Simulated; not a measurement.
Reactions of C$_{3}$H$_{9}$B (`CBCC`).

Program: an electronic-structure code. Geometries: PBE0-D4/def2-TZVP. ΔE: electronic, gas phase. CCSD(T)/CBS is the MP2 limit (def2-TZVPP, def2-QZVPP) plus CCSD(T) − MP2 in def2-TZVPP, frozen cores. This one scheme is used for every species, atoms too. DFT in def2-TZVPP. Open shells (•) are unrestricted, without spin–orbit coupling. One conformer a species, not always the lowest.

| reaction | MP2/CBS(def2) (kJ/mol) | PBE0-D4 (kJ/mol) |
| --- | --- | --- |
| `CBCC` + CH₃SH → `CBCSC` + CH₄ | -21 | -16 |
| `CBCC` + `BS` → `BSBC` + ethane | -76 | -70 |
| `CBCC` → `[BH]CC`• + `[CH3]`• | 469 | 448 |
| `CBCC` + H• → `C[B]CC`• + H₂ | 10 | 1 |
| `CBCC` → `CB(C)C` | -60 | -60 |
| `CBCC` + `[SiH3]N[SiH3]` → `CBN([SiH3])[SiH3]` + ethane | -121 | -118 |
| `CBCC` + `CNBN` → `CN(C)BN` + `CBC` | 14 | 15 |
| `CBCC` + H₂S → `CCBS` + CH₄ | -100 | -98 |
| `CBCC` + CH₃SH → `CCBSC` + CH₄ | -107 | -103 |
| `CBCC` + `OB([SiH3])Cl` → `COB([SiH3])Cl` + `CBC` | 46 | 41 |

(1) Give the CCSD(T)/CBS values in the same order. (An estimate is asked.)

Largest T1 diagnostic: 0.015, for `BS`.

## Answers

(1) The calculation gave: -16, -71, 457, -2, -58, -120, 14, -96, -102, 42 kJ/mol.

Wall-clock times of runs on species here: PBE0-D4/def2-TZVP vibrational analysis (20 runs), 0.15 s to 4.9 min each. They ran on 2 to 4 threads of various AMD EPYC, Arm Neoverse and Intel Xeon processors (where recorded), plus one NVIDIA H100 GPU for one of the runs. Some shared hosts and GPUs; development build.
